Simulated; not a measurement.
```yaml
crystal:
  periodic: [false, false, false]
  atoms:
    - {symbol: C, position_ang: [-2.025490, -0.087324, 0.519351]}
    - {symbol: Hf, position_ang: [0.123250, 0.226384, -0.005876]}
    - {symbol: C, position_ang: [0.924208, -1.734345, -0.716597]}
    - {symbol: N, position_ang: [1.120016, 0.735091, 1.692221]}
    - {symbol: N, position_ang: [0.334939, 1.669155, -1.423852]}
    - {symbol: H, position_ang: [-2.552360, 0.851358, 0.729973]}
    - {symbol: H, position_ang: [-2.557298, -0.578498, -0.306429]}
    - {symbol: H, position_ang: [-2.147946, -0.723675, 1.404393]}
    - {symbol: H, position_ang: [0.982271, -2.475428, 0.090165]}
    - {symbol: H, position_ang: [1.931484, -1.652159, -1.142907]}
    - {symbol: H, position_ang: [0.276388, -2.157166, -1.496127]}
    - {symbol: H, position_ang: [1.144505, 0.156835, 2.522325]}
    - {symbol: H, position_ang: [1.660590, 1.569378, 1.869042]}
    - {symbol: H, position_ang: [-0.291187, 2.449563, -1.572604]}
    - {symbol: H, position_ang: [1.054930, 1.700033, -2.133675]}
basis:
  gaussian: {orbitals: def2-mTZVP, fitting: {mean_field: cc-pVTZ-jkfit}}
hamiltonian: {xc: {name: wB97X}}
output: {forces: true}
```

```sh
$ dft run in.yaml --threads 4 --pin off --events-out ev --progress --plain --max-ram 11315MiB
```

How does the program answer? (Estimate.)

Computed: The program refused the input.
```
Functional definition: wB97X
Error: <dir> the basis set cc-pVTZ-JKFIT has no functions for Hf
```
